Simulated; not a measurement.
Positional isomers: thieno[3,2-b]thiophene methoxy+silyl. Gas-phase values, no solvent. One relaxed conformer stands for each flexible species; it need not be the lowest. Strings in code marks are SMILES.

Quantity: electronic energy of isomers of C7H8OS2Si relative to `COc1csc2cc([SiH3])sc12` (C–O–C–C torsion 0°), in kcal/mol. The restricted reference of `COc1c([SiH3])sc2ccsc12`, `COc1cc2sc([SiH3])cc2s1`, `COc1cc2scc([SiH3])c2s1`, `COc1csc2c([SiH3])csc12`, `COc1csc2cc([SiH3])sc12` and `COc1sc2ccsc2c1[SiH3]` is unstable towards unrestricted orbitals.

A: `COc1cc2sc([SiH3])cc2s1` (C–O–C–S torsion 0°)
B: `COc1csc2c([SiH3])csc12` (C–O–C–C torsion 0°)
C: `COc1cc2scc([SiH3])c2s1` (C–O–C–S torsion 0°)
D: `COc1sc2ccsc2c1[SiH3]` (C–O–C–S torsion 1°)
E: `COc1c([SiH3])sc2ccsc12` (C–O–C–C torsion 177°)

Question: Order them by electronic energy of isomers of C7H8OS2Si relative to `COc1csc2cc([SiH3])sc12` (C–O–C–C torsion 0°) (lowest first) at the level frozen-core MP2/cc-pVDZ // PBE0-D3(BJ)/def2-SVP.

Answer: B (0.33 kcal/mol), E (0.87 kcal/mol), D (1.22 kcal/mol), A (2.53 kcal/mol), C (3.02 kcal/mol)
